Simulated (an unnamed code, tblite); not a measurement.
Removing and adding an electron: WCp(NO)2(CN) (C₆H₅N₃O₂W). The state is a singlet with charge 0. Geometry: r2SCAN-D4/def2-SVP. The unnamed code, gas phase; energy differences of separate SCF runs; the oxidised species was run as a doublet alone; the reduced species was run as a doublet alone.

Cartesian coordinates in Å:
```
W 0.007 0.653 0.446
C 0.222 -1.729 0.194
C 0.986 -1.144 -0.857
C 0.106 -0.422 -1.708
C -1.220 -0.554 -1.182
C -1.147 -1.363 -0.008
H 0.615 -2.344 1.005
H 2.069 -1.206 -0.964
H 0.393 0.135 -2.601
H -2.127 -0.128 -1.612
H -1.990 -1.662 0.617
N -0.569 0.852 2.183
O -1.025 0.859 3.262
N -0.542 2.346 -0.024
O -0.981 3.353 -0.429
C 2.024 1.097 0.776
N 3.178 1.257 0.903
```

In the def2 sets W takes a core potential; there is no spin–orbit coupling. The xTB rows come from tblite. LC-ωPBE has ω = 0.4 bohr⁻¹. Single mean-field runs in def2-TZVP are fitted with def2-universal-jkfit. HOMO above LUMO, or a gap near zero within one spin, warns that the state may not be the lowest or that an electron is smeared out.

```tsv
level	−HOMO (eV)	vertical IE (eV)	−LUMO (eV)	vertical EA (eV)	HOMO–LUMO gap (eV)	IE − EA (eV)	remarks
GFN1-xTB	11.73	14.19	10.27	7.46	1.45	6.73	–
GFN2-xTB	10.64	13.16	9.57	6.78	1.07	6.38	–
PBE-D4/def2-TZVP	5.83	8.32	4.22	1.63	1.61	6.69	HOMO above zero (-1 doublet)
r2SCAN-D4/def2-TZVP	6.02	8.38	4.20	1.78	1.83	6.61	HOMO above zero (-1 doublet), restricted SCF unstable in HF (singlet)
```

Q: Estimate the rows for LDA (SPW92)/def2-TZVP, r2SCANh-D4/def2-TZVP, PBE0-D4/def2-TZVP, LC-ωPBE/def2-TZVP.

A: 
```json
{"level": "LDA (SPW92)/def2-TZVP", "−HOMO (eV)": "6.08", "vertical IE (eV)": "8.57", "−LUMO (eV)": "4.51", "vertical EA (eV)": "1.81", "HOMO–LUMO gap (eV)": "1.57", "IE − EA (eV)": "6.76", "remarks": "HOMO above zero (-1 doublet), gap within one spin near zero (+1 doublet), restricted SCF unstable in HF (singlet)"}
{"level": "r2SCANh-D4/def2-TZVP", "−HOMO (eV)": "6.44", "vertical IE (eV)": "8.45", "−LUMO (eV)": "3.89", "vertical EA (eV)": "1.91", "HOMO–LUMO gap (eV)": "2.55", "IE − EA (eV)": "6.54", "remarks": "HOMO above zero (-1 doublet), restricted SCF unstable in HF (singlet), spin-contaminated (⟨S²⟩ 0.83) (-1 doublet)"}
{"level": "PBE0-D4/def2-TZVP", "−HOMO (eV)": "6.91", "vertical IE (eV)": "8.50", "−LUMO (eV)": "3.41", "vertical EA (eV)": "1.96", "HOMO–LUMO gap (eV)": "3.51", "IE − EA (eV)": "6.54", "remarks": "restricted SCF unstable in HF (singlet), spin-contaminated (⟨S²⟩ 0.84) (-1 doublet)"}
{"level": "LC-ωPBE/def2-TZVP", "−HOMO (eV)": "9.29", "vertical IE (eV)": "8.49", "−LUMO (eV)": "1.34", "vertical EA (eV)": "–", "HOMO–LUMO gap (eV)": "7.95", "IE − EA (eV)": "–", "remarks": "restricted SCF unstable in HF (singlet), spin-contaminated (⟨S²⟩ 1.03) (+1 doublet)"}
```

Run but left out: LC-ωPBE/def2-TZVP (charge -1 doublet: ⟨S²⟩ 1.07, where a pure state has 0.75).   A HOMO above zero means that the electron is unbound at that level or that self-interaction error raises the level; the energy of removing that electron tells which. Raw xTB energy differences between charge states are shifted by several eV; the methods need an empirical correction for them. Sets without diffuse functions give affinities that are too small.

Run times (inputs of 17 atoms; wall time on AMD EPYC 7R13), for example: PBE-D4/def2-TZVP single point in the unnamed code (3 runs), 2.8 to 4.9 s each on one NVIDIA H100 GPU, with 2 threads; PBE0-D4/def2-TZVP single point in the unnamed code (3 runs), 3 to 8 s each on one NVIDIA H100 GPU, with 2 threads; r2SCAN-D4/def2-TZVP single point in the unnamed code (3 runs), 2.8 to 8.5 s each on one NVIDIA H100 GPU, with 2 threads; LC-wPBE/def2-TZVP single point in the unnamed code (2 runs), 2.7 to 5.5 s each on one NVIDIA H100 GPU, with 2 threads; r2SCANh-D4/def2-TZVP single point in the unnamed code (3 runs), 2.9 to 6 s each on one NVIDIA H100 GPU, with 2 threads. The hosts and some GPUs were shared with other jobs. The unnamed code was a development build.
